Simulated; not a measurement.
Input (BHLYP/def2-TZVPD):

Input:
```yaml
crystal:
  periodic: [false, false, false]
  atoms:
    - {symbol: C, position_ang: [1.58093010, 0.04953942, -0.02995235]}
    - {symbol: C, position_ang: [0.13464178, 0.21458987, 0.11555594]}
    - {symbol: C, position_ang: [-1.00848071, 0.68539638, 0.42164528]}
    - {symbol: C, position_ang: [-1.20181285, -0.59983899, -0.29285054]}
    - {symbol: H, position_ang: [1.92310216, -0.86717315, 0.45622775]}
    - {symbol: H, position_ang: [1.86685404, -0.00290909, -1.08319088]}
    - {symbol: H, position_ang: [2.09874659, 0.89600882, 0.42635425]}
    - {symbol: H, position_ang: [-1.43097948, -1.51079291, 0.25645335]}
    - {symbol: H, position_ang: [-1.48939321, -0.61325378, -1.34223451]}
basis:
  gaussian:
    orbitals: def2-TZVPD
hamiltonian:
  xc: {name: BHLYP}
magnetization: {spin_polarized: true, initial_magnetization: 1}
output: {forces: true}
```

Output:

```
WARN dft: RAYON_NUM_THREADS=4 ignored (pool sized by the plan → 4); use --threads N
Functional definition: BHLYP
integrals: 0.08 GiB planned
1171 factors; their error is unknown
mean field: 1.15 GiB planned
mean field evaluation 1: about -4219.1211 eV, gradient 3.0e1 eV
mean field evaluation 2: about -4221.1542 eV, gradient 2.2e1 eV
mean field evaluation 4: about -4223.6029 eV, gradient 2.2e0 eV
mean field evaluation 8: about -4223.6335 eV, gradient 1.3e-1 eV
mean field evaluation 16: about -4223.6502 eV, gradient 6.8e-3 eV
mean field -4223.65022856 eV, -155.2162830064 hartree, gradient 8.0e-6 eV, S^2 0.764388; 0 other end points of the search recorded, 0 dependent functions left out
the calculation of the forces begins
reference -4223.65040597 eV, -155.2162895262 hartree; 15, 14 occupied and 178, 179 virtual orbitals, 1171 factors
Total energy: -4223.65040597 eV, -155.2162895262 hartree
Atom 0 at     1.580930     0.049539    -0.029952 Å, force     0.192691     0.012798     0.000144 eV/Å
Atom 1 at     0.134642     0.214590     0.115556 Å, force    -0.846290     0.119346     0.097926 eV/Å
Atom 2 at    -1.008481     0.685396     0.421645 Å, force     0.723737    -0.527163    -0.322405 eV/Å
Atom 3 at    -1.201813    -0.599839    -0.292851 Å, force     0.151403     0.096872     0.048854 eV/Å
Atom 4 at     1.923102    -0.867173     0.456228 Å, force    -0.101228     0.227392    -0.115029 eV/Å
Atom 5 at     1.866854    -0.002909    -1.083191 Å, force    -0.087552     0.017250     0.259275 eV/Å
Atom 6 at     2.098747     0.896009     0.426354 Å, force    -0.132076    -0.209472    -0.112776 eV/Å
Atom 7 at    -1.430979    -1.510793     0.256453 Å, force     0.042015     0.248911    -0.137147 eV/Å
Atom 8 at    -1.489393    -0.613254    -1.342235 Å, force     0.057300     0.014065     0.281159 eV/Å
Dipole moment:     0.378064    -0.246211    -0.152042 e Å
```
